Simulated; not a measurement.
Species: Rh III. Configuration: [Kr] 4d(up 4.25, down 2.75) (fractional occupations, a model configuration). All-electron calculation, non-relativistic Kohn-Sham, PBE, spin-polarised, spherical densities, point nucleus; relativity is left out, which matters for an element this heavy. Program: a radial shooting solver on a logarithmic mesh with Libxc functionals.

Unscreened Slater integrals over Kohn-Sham orbitals (eV). They are taken over the spin-up orbitals.

F0(4d,4d): 17.315
F2(4d,4d): 8.6255
F4(4d,4d): 5.6270
F0(4d,4p): 19.444
F2(4d,4p): 9.5775
G1(4d,4p): 12.042
G3(4d,4p): 7.3507
F0(4d,4s): 19.973
G2(4d,4s): 8.9091
F0(4p,4p): 22.531
F2(4p,4p): 11.837
F0(4p,4s): 23.356
G1(4p,4s): 15.938
F0(4s,4s): 24.287

Derived for the open shells (J is the average intra-shell exchange parameter used in DFT+U). 4d: Racah B = F2/49 - 5 F4/441 = 0.1122 eV, C = 35 F4/441 = 0.4466 eV, C/B = 3.98, F4/F2 = 0.652, J = (F2 + F4)/14 = 1.018 eV.

Timing: the calculation behind this took 0.14 s (wall time) on one thread (processor not recorded).
